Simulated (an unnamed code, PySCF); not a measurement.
Species: SiBr$_{2}$, charge 0, multiplicity 3. 
Geometry from a B3LYP-D3(BJ)/def2-TZVP (unnamed code) optimisation:
```
Si
Br 1 2.2354
Br 1 2.2354 2 119.65
```
Charge 0, spin multiplicity 3.

Quantity: vertical ionisation energy (to the doublet state of charge +1; each state is the SCF solution reached for its spin), in eV. Cores are frozen in MP2, double hybrids, RPA and coupled cluster. Open shells: UHF or UKS. Spin-orbit coupling is left out. Frozen are the shells of the preceding noble gas and the d and f shells that filled before the atom's block. No relativistic terms. CBS(X,Y): correlation extrapolated as X^-3; Hartree-Fock from the larger set. [CCSD(T)-MP2]/basis is that difference in the basis named.

| level | program | vertical ionisation energy (eV) |
|---|---|---|
| r2SCAN/def2-TZVPD | unnamed code | 7.44 |
| BHLYP/def2-TZVPD | unnamed code | 7.35 |
| M06-2X/def2-TZVPD | PySCF | 7.43 |
| wB97M-V/def2-TZVPD | unnamed code | ? |
| RI-MP2/def2-QZVPPD | unnamed code | 7.35 |
| RI-MP2/CBS(def2-TZVPPD,def2-QZVPPD) | unnamed code | ? |
| SCS-MP2/def2-SVPD | unnamed code | 7.26 |
| CCSD/def2-SVPD | unnamed code | 7.33 |
| CCSD/def2-TZVPPD | unnamed code | ? |
| RI-MP2/CBS(def2-TZVPPD,def2-QZVPPD)+[CCSD(T)-MP2]/def2-TZVPPD | unnamed code | 7.37 |

Problem. Complete the blanks.

Solution. 
- wB97M-V/def2-TZVPD, vertical ionisation energy (eV): 7.17
- RI-MP2/CBS(def2-TZVPPD,def2-QZVPPD), vertical ionisation energy (eV): 7.39
- CCSD/def2-TZVPPD, vertical ionisation energy (eV): 7.34
